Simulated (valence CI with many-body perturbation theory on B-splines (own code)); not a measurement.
Results of a calculation; reference values are marked as such.
**Es XCV in three bases**

Level of theory: configuration interaction combined with many-body perturbation theory (CI+MBPT): three valence electrons over a frozen Dirac-Fock core [He], radial functions for each j: 9 s, 9 p, 8 d, 6 f, 3 g, 1 h, with the one-electron correlation potential Σ1, the two-electron term Σ2, the three-electron term Σ3, Breit, model QED; selected CI, second order for the rest, scaled by the run's own slope (own B-spline code, finite nucleus).

No measured spectrum was set against this ion. As an estimate, large intervals hold to a few tenths of a per cent, small ones and those within an open d or f shell to about a per cent.

The reference run has the lowest level (2s^2 2p1/2) J=1/2 and an ionisation energy of 38092.5 eV. Its largest variational space holds 8460 state functions.

Levels are named by their leading jj configuration (3d3/2^4 stands for four electrons in 3d with j = 3/2), which in mixed levels can hold well under half, so a name can repeat and another be missing. Letters in brackets count levels of one name in rising energy.

Changed runs:
A. basis 6 s, 6 p, 5 d, 3 f, 1 g
B. basis 5 s, 5 p, 4 d, 2 f

Excitation energies of the reference run in Ry, and shifts in cm⁻¹:

```csv
Level,Reference,A,B
(2s 2p1/2^2) J=1/2,34.05,-202,-749
(2s^2 2p3/2) J=3/2,433.69,+367,+186
(2s 2p1/2 2p3/2) J=3/2 [a],457.65,+103,-723
(2s 2p1/2 2p3/2) J=5/2,460.72,+812,+394
(2s 2p1/2 2p3/2) J=3/2 [b],469.52,+613,+383
(2s 2p1/2 2p3/2) J=1/2,469.68,+540,+88
(2p1/2^2 2p3/2) J=3/2,504.08,-77,-901
(2s 2p3/2^2) J=5/2,892.86,+682,-95
(2s 2p3/2^2) J=1/2,905.19,+461,-92
(2s 2p3/2^2) J=3/2,905.27,+728,+306
(2p1/2 2p3/2^2) J=3/2,931.85,+366,-652
(2p1/2 2p3/2^2) J=5/2,933.16,+737,+123
Ionisation energy (eV),38092.5,+0.058,-0.018
```

Time and hardware: 3 timed runs behind this took 3.6 to 8.8 s of wall time each, on one thread of Arm Neoverse V2. The hosts were shared, so the times are rough.
